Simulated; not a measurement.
All-electron atom: Md XXIX in [Xe] 4f14 5d5. Method: Dirac Kohn-Sham, PBE, spin-unpolarised, spherical densities, point nucleus; open shells are shared between the two j in proportion to 2j + 1; computed with a radial shooting solver on a logarithmic mesh with Libxc functionals.

Radial electron density D(r) = 4 pi r^2 rho(r):

r (bohr),D(r) (e/bohr)
0.0004969,17.22
0.000647,23.84
0.0008425,32.72
0.001097,44.35
0.001429,59.17
0.00186,77.36
0.002422,98.49
0.003154,121.2
0.004107,142.8
0.005348,159.3
0.006963,166.7
0.009067,162.8
0.01181,151.5
0.01537,143.5
0.02002,151.8
0.02607,177.2
0.03394,198.7
0.0442,191.1
0.05755,166.4
0.07494,170.0
0.09758,196.4
0.1271,177.6
0.1654,131.3
0.2154,137.3
0.2805,140.0
0.3653,86.40
0.4756,48.80
0.6193,34.50
0.8064,14.13
1.05,2.227
1.367,0.1076
1.78,0.001160

D(r) has 4 maxima, at r = 0.00725, 0.0365, 0.103, 0.251 bohr, and minima at 0.0157, 0.0644, 0.182 bohr, inside which lie 2.13, 10.76, 30.30 electrons.

The run behind this took 0.16 s of wall time on one thread (processor not recorded).
